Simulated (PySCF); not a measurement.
# Telling isomers of C$_{4}$H$_{10}$NPSi apart by NMR

Theoretical values (PySCF 2.14): GIAO PBE0/pcSseg-1 shieldings, coordinates at the GFN2-xTB level. Relativity neglected, one conformer, isolated molecule, equivalent nuclei averaged.

δ = σ(ref) − σ, references computed at the same level: ¹H, ¹³C against TMS. Splittings of carbon signals by F and P are missing where no couplings were computed. Where no couplings were computed, multiplicities follow the n + 1 count of equivalent neighbours, and m marks all less simple cases (inequivalent or close neighbours, rings, F or P nearby). Shifts are as computed. Against solution values, carbons near 30 ppm lie about +3 ppm off and those near 130 ppm about +5 ppm. Of 1309 compounds with measured shifts, 239 miss one by over three times the rms of a fit or turn the order of signals round; such compounds aren't used in these exercises. OH and NH positions are gas-phase values without hydrogen bonding to other molecules.

(1) Tabulate the signals of `C=CC(=C)[Si@@H](N)P`, `C=CC/C=N/[SiH2]P`, `P[SiH2]/N=C/C1CC1` and their relative energies.

(2) What is the quickest way to tell C=CC(=C)[Si@@H](N)P from C=CC/C=N/[SiH2]P?

(3) What is the quickest way to tell C=CC/C=N/[SiH2]P from P[SiH2]/N=C/C1CC1?

(4) What is the quickest way to tell C=CC(=C)[Si@@H](N)P from P[SiH2]/N=C/C1CC1?

## Answers

(1) 
```json
{"SMILES": "C=CC(=C)[Si@@H](N)P", "carbon types": "1×C 1×CH 2×CH2", "δC": "153.9, 150.2, 139.9, 122.8", "δH": "6.78 (m, 1H), 6.10 (m, 1H), 5.85 (m, 1H), 5.81 (m, 1H), 5.50 (m, 1H), 5.50 (m, 1H), 1.11 (m, 2H), 0.56 (br s, 2H)", "E rel. (kcal/mol)": "0.0"}
{"SMILES": "C=CC/C=N/[SiH2]P", "carbon types": "2×CH 2×CH2", "δC": "182.4, 141.5, 124.5, 50.4", "δH": "8.72 (m, 1H), 6.24 (m, 1H), 5.59 (m, 1H), 5.55 (m, 2H), 5.31 (m, 1H), 3.12 (m, 2H), 1.19 (m, 2H)", "E rel. (kcal/mol)": "13.6"}
{"SMILES": "P[SiH2]/N=C/C1CC1", "carbon types": "2×CH 2×CH2", "δC": "185.2, 26.8, 8.6", "δH": "7.72 (m, 1H), 5.50 (m, 2H), 1.77 (m, 1H), 1.12 (m, 2H), 0.98 (m, 2H), 0.74 (m, 2H)", "E rel. (kcal/mol)": "11.0"}
```

Energies are electronic energies at PBE0/pcSseg-1 on these geometries, without zero-point or thermal terms, each for the one conformer computed, which needn't be the lowest.

(2) Both give the same number of carbon signals, but DEPT or the intensities differ. The first has a fully substituted alkene carbon (C) at 153.9 ppm, the second an allylic sp3 CH2 at 50.4 ppm. Their most deshielded carbons lie at 153.9 and 182.4 ppm. In the proton spectra the most deshielded non-exchanging signals are 6.78 (m, 1H) and 8.72 (m, 1H).

(3) Count the carbon signals: 4 against 3. The first has a terminal =CH2 carbon at 124.5 ppm, the second a three-membered-ring carbon (CH) at 26.8 ppm. Their most deshielded carbons lie at 182.4 and 185.2 ppm. In the proton spectra the most deshielded non-exchanging signals are 8.72 (m, 1H) and 7.72 (m, 1H).

(4) Count the carbon signals: 4 against 3. The first has a fully substituted alkene carbon (C) at 153.9 ppm, the second a three-membered-ring carbon (CH) at 26.8 ppm. Their most deshielded carbons lie at 153.9 and 185.2 ppm. In the proton spectra the most deshielded non-exchanging signals are 6.78 (m, 1H) and 7.72 (m, 1H).

Timing: 3 timed runs behind this (PBE0/pcSseg-1 NMR shielding; inputs of 17 atoms) took 34 to 53 s of wall time each, on one thread of Arm Neoverse N1 or Arm Neoverse V1. The hosts were shared with other jobs, which can slow a run.
